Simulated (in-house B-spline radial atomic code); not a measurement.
Successive ionisation energies of polonium; each step leads to the configuration of the next row (after the last: [He] 2s2 2p4). Dirac energy differences include first-order Breit, QED and recoil terms. NIST's values go from ground level to ground level; the uncertainty of those that are theory runs from under 0.1 % in few-electron ions to several per cent in heavy many-electron ones. Computed with a radial B-spline atomic code at the basis-set limit: Dirac-Hartree-Fock, average of the configuration, finite nuclei.

```
  ion  configuration  ionisation energy (eV)  tabulated value (eV)  computed minus tabulated (eV)  highest orbital  largest mean radius (bohr)
Po65+       [Ar] 3d1                  7268.9                  7350                            -81            3d5/2                     0.16252
Po66+   [Ne] 3s2 3p6                  8020.9                  7810                            211            3p3/2                     0.16171
Po67+   [Ne] 3s2 3p5                       ?                     ?                              ?                ?                           ?
Po68+   [Ne] 3s2 3p4                  8317.9                  8100                            218            3p3/2                     0.16021
Po69+   [Ne] 3s2 3p3                  8467.9                  8240                            228            3p3/2                      0.1595
Po70+   [Ne] 3s2 3p2                  8618.8                  9050                           -431            3p3/2                      0.1588
Po71+   [Ne] 3s2 3p1                       ?                     ?                              ?                ?                           ?
Po72+       [Ne] 3s2                       ?                     ?                              ?                ?                           ?
Po73+       [Ne] 3s1                  9707.3                  9710                             -3            3s1/2                     0.15432
Po74+   [He] 2s2 2p6                 21504.8                 20670                            835            2p3/2                    0.063662
Po75+   [He] 2s2 2p5                 21915.3                 21050                            865            2p3/2                    0.063414
```

Task: Fill in the row of Po67+.

Result: ionisation energy (eV): 8168.9; tabulated value (eV): 7950; computed minus tabulated (eV): 219; highest orbital: 3p3/2; largest mean radius (bohr): 0.16093.

Task: Fill in the row of Po71+.

Result: ionisation energy (eV): 8770.8; tabulated value (eV): 9220; computed minus tabulated (eV): -449; highest orbital: 3p3/2; largest mean radius (bohr): 0.1581.

Task: Fill in the row of Po72+.

Result: ionisation energy (eV): 9549.3; tabulated value (eV): 9550; computed minus tabulated (eV): -1; highest orbital: 3s1/2; largest mean radius (bohr): 0.1549.

Task: Where is the largest jump?

Result: From Po73+ to Po74+, by a factor of 2.22 (9707.3 to 21505 eV); the highest orbital goes from 3s1/2 to 2p3/2.

Where a p, d or f electron is removed, the computed value is a mean over both j, so part of the spin-orbit splitting enters the gap to the tabulated one, beside averaging over terms, missing correlation and the tabulated value's own uncertainty.

Run times: 12 timed runs behind this needed 0.24 to 0.67 s of wall time each (median 0.43 s), on one thread (processor not recorded).
